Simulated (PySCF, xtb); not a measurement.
trans-dichloroethylene (C₂H₂Cl₂), SMILES Cl/C=C/Cl.

Harmonic wavenumbers (cm⁻¹) from GFN2-xTB in xtb at its own minimum, in rising order: 207, 218, 328, 678, 783, 820, 951, 1148, 1218, 1621, 3083, 3091.

Task: What does PBE-D3(BJ)/def2-SVP (PySCF) give at its own minimum? (An estimate is asked for; the answer gives what the named calculation found.)

Result: 210, 229, 346, 744, 823, 841, 880, 1154, 1229, 1606, 3143, 3148. Paired by order, the mean absolute difference is 32 cm⁻¹ and the zero-point energies are 20.2 and 20.5 kcal/mol.
